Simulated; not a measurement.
`CS[SiH2][SeH]` + PH₃ → `P[SeH]` + `CS[SiH3]`  (ligand exchange at the Se–Si bond)

Program: an electronic-structure code. Geometries: PBE0-D4/def2-TZVP. ΔE: electronic, gas phase. CCSD(T)/CBS adds triple-zeta CCSD(T) − MP2 to the extrapolated MP2 energy (def2 sets, frozen cores). This one scheme is used for every species. Functionals use def2-TZVPP. For Se outer-core shells are correlated without core-valence functions, which leaves a few kJ/mol of doubt a bond. Scalar relativity is left out up to krypton. One conformer a species, not always the lowest.

| level | ΔE (eV) |
| --- | --- |
| B2PLYP | 0.50 |
| r2SCAN | 0.53 |
| SCS-MP2/def2-QZVPP | 0.53 |
| HF/CBS(def2) | 0.44 |

(1) What does CCSD(T)/CBS give? (An estimate is asked.)

Largest T1 diagnostic among the species: 0.013.

## Answers

(1) The calculation gave: +0.56 eV. The listed levels differ from it by -0.06, -0.03, -0.03, -0.12 eV.

In def2-TZVPP, CCSD(T) changes the Hartree–Fock value by +0.10 eV (the triples alone add +0.01 eV) and MP2 changes it by +0.12 eV. The D4 term adds +0.06 eV with B3LYP and +0.04 eV with PBE0; it sums over pairs of atoms, weighted by their polarisabilities, and B3LYP, whose exchange is more repulsive, gets the larger term.

B3LYP here is the variant with VWN-RPA as its local correlation; programs differ in this.

CCSD(T)/CBS has its own doubt, a few kJ/mol and more with outer-core shells, so smaller differences from it don't rank the levels.

Wall times of runs on species here (4 to 10 atoms): PBE0-D4/def2-TZVPP single point (4 runs), 0.65 to 4.2 s each; PBE0-D4/def2-TZVP vibrational analysis (3 runs), 8.5 to 39 s each. They ran on 2 to 4 threads of various Arm Neoverse and Intel Xeon processors (where recorded). Some hosts were shared with other jobs. The program was a development build.
